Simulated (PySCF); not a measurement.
Members of one family of related compounds. Method: PySCF, TDDFT CAM-B3LYP/def2-SVPD, vertical, gas phase, core orbitals frozen in the response. Geometries: PBE0-D3(BJ)/def2-SVP; one conformer of each isolated species. Triplets are in the Tamm–Dancoff approximation.

Question: Rank by computed lowest singlet excitation energy, lowest first.
A. `[H]/N=C/CO`
B. `S=C(C)CO`
C. `C/N=C/CO`
D. `OCC[SiH3]`

Answer: B (2.95 eV), C (5.53 eV), A (5.78 eV), D (7.06 eV).

```
    SMILES  S1 (eV)  α (au)  T1 (eV)  gap (eV)  HOMO (eV)    S1 mainly
  CC(=S)CO     2.95    64.1     2.53      7.19      -8.40    H→L (99%)
  C/N=C/CO     5.53    52.4     4.77      9.98      -9.21  H-1→L (98%)
[H]/N=C/CO     5.78    38.5     4.98      9.97      -9.36  H-1→L (99%)
 OCC[SiH3]     7.06    59.0     6.76     10.50      -9.57    H→L (78%)
```

H and L stand for HOMO and LUMO.

- `CC(=S)CO`: S1 has the pattern of n→π* at C=S.
- `C/N=C/CO`: Löwdin shares by element: HOMO oxygen 55%, carbon 16% or more, hydrogen 14% or more; LUMO carbon 43% or more, nitrogen 34%, hydrogen 8% or more (atoms not listed hold the other 15%).
- `[H]/N=C/CO`: Löwdin shares by element: HOMO oxygen 61%, carbon 16% or more, hydrogen 14% or more; LUMO carbon 46%, nitrogen 36%, hydrogen 6% or more.
- `OCC[SiH3]`: Löwdin shares by element: HOMO oxygen 46%, carbon 29%, hydrogen 10% or more; LUMO silicon 21%, oxygen 15%, carbon 12% or more, hydrogen 11% or more (atoms not listed hold the other 41%).

Time and hardware: 4 timed runs behind this (TDDFT CAM-B3LYP/def2-SVPD; inputs of 9 to 12 atoms) took 33 to 94 s of wall time each, on one thread (processor not recorded).
